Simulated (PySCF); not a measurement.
At⁴⁰⁺: ionisation energy

At⁴⁰⁺ [Kr] 4d9 (2D) → At⁴¹⁺ [Kr] 4d8 (3F), as a difference of total energies. All numbers are calculated (PySCF 2.14, the spin-free X2C one-electron Hamiltonian (Gaussian nucleus), in an uncontracted even-tempered set (19 s from 4.1 bohr⁻², ratio 2.5; 14 p from 5.3 bohr⁻², ratio 2.5; 9 d from 5.3 bohr⁻², ratio 2.5; 4 f from 28 bohr⁻², ratio 2.7; 3 g from 41 bohr⁻², ratio 2.7)). Correlated levels: outer shells: [Ar] 3d10 frozen; virtual orbitals above 40 to 60 times the deepest correlated orbital energy dropped. The calculations carry no spin-orbit coupling.

```tsv
method	ionisation energy (eV)
UHF	2021.5
PBE	2022.9
r2SCAN	2022.8
MP2 (outer shells)	2022.2
SCS-MP2 (outer shells)	2022.0
```

Task: Estimate what PBE0 gives.

Result: 2023.2 eV, closest to PBE among the rows shown.

Task: Estimate what LDA gives.

Result: 2023.2 eV, closest to PBE among the rows shown.

Spin-orbit coupling is strong in these open shells (close to jj coupling). The scalar numbers leave it out and a first-order estimate fails, so it can dominate the gap to the real levels.

Breit and QED terms and the two-electron picture change are absent.

For comparison: 2007 ± 4 eV (theoretical estimate listed by NIST; NIST Atomic Spectra Database, ionization energies).
